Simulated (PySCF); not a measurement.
H₆Al₂O₄, singlet, at the geometry of the source list.

The PySCF input:
```python
from pyscf import gto, scf, dft

mol = gto.M(
    atom='''
Al    1.26630000   -0.06190000   -0.02220000
Al   -1.27150000    0.06080000    0.02700000
H    -0.05730000    1.22750000    0.02390000
O     2.01580000   -0.00290000    1.43080000
H     2.37770000    0.03930000    2.30090000
O     1.95360000    0.01740000   -1.50510000
H     2.25900000    0.03590000   -2.39800000
H     0.05300000   -1.22380000   -0.00660000
O    -1.97770000   -0.03540000    1.49980000
H    -2.26760000   -0.07650000    2.39730000
O    -2.01000000    0.01600000   -1.43230000
H    -2.34130000    0.00360000   -2.31550000
''',
    basis='cc-pvdz',
    verbose=4,
)

mf = dft.RKS(mol)
mf.xc = 'b3lyp5'
mf.grids.atom_grid = (99, 590)
mf.grids.prune = None
mf.kernel()
```

Q: Give the number of basis functions at the level B3LYP5/cc-pVDZ in PySCF.

A: 122

Q: Give the dipole moment at the level B3LYP5/cc-pVDZ.

A: 0.09 D

Q: Estimate the HOMO energy that B3LYP5/cc-pVDZ returns for this input.

A: -7.46 eV

Q: What is the computed Mulliken (on the basis functions themselves) charges in atom order (B3LYP5/cc-pVDZ)?

A: Al1 0.64, Al2 0.65, H3 -0.11, O4 -0.40, H5 0.13, O6 -0.40, H7 0.13, H8 -0.11, O9 -0.40, H10 0.13, O11 -0.40, H12 0.13

Q: What nuclear repulsion energy does B3LYP5/cc-pVDZ give?

A: 361.3286 Eh
